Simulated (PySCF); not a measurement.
Screening by computed properties: pick the candidate that meets the target.

Each SMILES stands for a single optimised conformer of the isolated species, non-relativistic unless stated; the electronic structure was computed with PySCF and density fitting.

Dipoles, sizes and rotational constants follow the conformer. The torsions of the flexible species, by atom-mapped SMILES:
- `[F:1][C:2]([F:3])=[C:4]([F:5])[P:6]1[CH:7]=[CH:8][CH:9]([F:10])[CH:11]=[CH:12]1`: C2–C4–P6–C7 168°
- `[CH3:1][CH2:2][N:3]([CH3:4])[P:5]([CH3:6])[CH:7]([CH3:8])[CH3:9]`: C1–C2–N3–C4 -79°, C2–N3–P5–C6 120°, N3–P5–C7–C8 61°
- `[CH3:1][CH:2]([CH3:3])[CH2:4][PH:5][CH2:6][N:7]([CH3:8])[CH3:9]`: C1–C2–C4–P5 160°, C2–C4–P5–C6 -65°, C4–P5–C6–N7 -171°, P5–C6–N7–C8 64°
- `[O:1]=[CH:2]/[C:3]([F:4])=[CH:5]\[F:6]`: O1–C2–C3–F4 180°
- `[CH2:1]=[CH:2][c:3]1[cH:4][p:5][c:6]([CH:7]=[O:8])[c:9]([SiH3:10])[cH:11]1`: C1–C2–C3–C4 -157°, P5–C6–C7–O8 180°
- `[CH3:1][Si:2]([CH3:3])([CH3:4])[n:5]1[cH:6][n:7][c:8]([SiH3:9])[n:10]1`: C1–Si2–N5–C6 -130°
- `[CH3:1][C:2]1=[C:3]([F:4])[C:5]/1=[CH:6]\[C:7]([F:8])([F:9])[F:10]`: C5–C6–C7–F8 -2°

(1) Wanted: dipole moment between 0.7 D and 3 D (PBE0/pcSseg-1) and HOMO–LUMO gap above 7 eV (PBE0/pcSseg-1), at GFN2-xTB geometries. Which candidate meets both?
A. `FC(F)(/C=C1C(C)=C/1F)F`
B. `CC(C)CPCN(C)C`
C. `C(=C(/C=O)F)/F`
D. `P(N(CC)C)(C(C)C)C`
E. `n1c([SiH3])ncn1[Si](C)(C)C`
F. `FC(F)=C(F)P1C=CC(F)C=C1`
G. `C=Cc1cpc(C=O)c([SiH3])c1`

(2) Wanted: HOMO energy between -7.3 eV and -6.5 eV (PBE0/pcSseg-1) and smallest rotational constant above 0.5 GHz (GFN2-xTB), at GFN2-xTB geometries. Which candidate meets both?
A. `CC(C)CPCN(C)C`
B. `C[Si](C)(C)n1cnc([SiH3])n1`
C. `CC1=C(F)C/1=C\C(F)(F)F`
D. `O=C/C(F)=C\F`
E. `C1P(C(=C(F)F)F)C=CC(C=1)F`
F. `CC(P(N(CC)C)C)C`

Answers

(1) D. Computed values:
```
                   species  dipole moment  HOMO–LUMO gap
   FC(F)=C(F)P1C=CC(F)C=C1         0.49 D        6.21 eV
             CC(C)CPCN(C)C         0.92 D        6.63 eV
         P(N(CC)C)(C(C)C)C         1.35 D        7.32 eV
            C(=C(/C=O)F)/F         2.42 D        5.79 eV
  C=Cc1cpc(C=O)c([SiH3])c1         3.69 D        4.58 eV
n1c([SiH3])ncn1[Si](C)(C)C         3.87 D        7.65 eV
    FC(F)(/C=C1C(C)=C/1F)F         5.57 D        6.39 eV
```

(2) C. Computed values:
```csv
species,HOMO energy,smallest rotational constant
O=C/C(F)=C\F,-8.06 eV,2.001 GHz
C[Si](C)(C)n1cnc([SiH3])n1,-7.66 eV,0.479 GHz
C1P(C(=C(F)F)F)C=CC(C=1)F,-6.97 eV,0.386 GHz
CC1=C(F)C/1=C\C(F)(F)F,-6.83 eV,0.622 GHz
CC(P(N(CC)C)C)C,-6.10 eV,0.774 GHz
CC(C)CPCN(C)C,-5.77 eV,0.567 GHz
```

Cost: 7 timed runs behind this (PBE0/pcSseg-1 NMR shielding; inputs of 8 to 27 atoms) needed 6.4 s to 2.9 min of wall time each (median 62 s), on one thread of various Arm Neoverse processors (where recorded). Some hosts were shared, so the times are rough.
